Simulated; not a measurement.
CH6InNSi, 10 atoms. Charge 0, multiplicity 1. Correlated methods include outer-core shells of In, which these sets cover unevenly. In: def2 effective core potential. The bonds changed during the relaxation, so this is another structure than the one it started from. All runs use 4 threads of an Arm Neoverse V1 on a shared host. Correlated methods freeze the cores.

Give the basis size and wall time and peak host memory of each of these runs. RKS PBE0-D4/def2-TZVP relaxation (27 steps); RKS PBE0-D4/def2-SVP energy; RKS HSE06 (plane-wave form)-D4/def2-TZVPP energy; RKS B97M-V/def2-TZVPP energy; RKS BLYP-D4/def2-TZVPP energy; RHF-CCSD(T)/def2-SVP energy; RKS ωB97M-V/def2-QZVPP energy; RKS ωB97M-V/def2-SVP energy; RHF-CCSD(T)/def2-TZVPP energy; RHF-MP2/def2-QZVPP energy; direct RPA on PBE orbitals/def2-TZVPP energy; RKS PBE0-D4/def2-TZVP frequencies. (Best estimate.)

The calculation gave: Other jobs shared the machine, so times are rough.

```
                                    level                    job  functions  wall time  peak host memory (GiB)
                     RKS PBE0-D4/def2-SVP                 energy        102      1.3 s                    0.21
                   RKS BLYP-D4/def2-TZVPP                 energy        238      2.5 s                    0.31
RKS HSE06 (plane-wave form)-D4/def2-TZVPP                 energy        238      3.4 s                    0.64
                     RKS ωB97M-V/def2-SVP                 energy        102      5.5 s                    0.34
                     RHF-CCSD(T)/def2-SVP                 energy        102      5.5 s                    0.47
    direct RPA on PBE orbitals/def2-TZVPP                 energy        238        7 s                    0.67
                    RKS B97M-V/def2-TZVPP                 energy        238       11 s                    0.41
                   RKS ωB97M-V/def2-QZVPP                 energy        446       21 s                       2
                       RHF-MP2/def2-QZVPP                 energy        446       22 s                     2.6
                    RKS PBE0-D4/def2-TZVP  relaxation (27 steps)        185       97 s                    0.53
                   RHF-CCSD(T)/def2-TZVPP                 energy        238    2.4 min                     4.7
                    RKS PBE0-D4/def2-TZVP            frequencies        185    2.5 min                     0.5
```
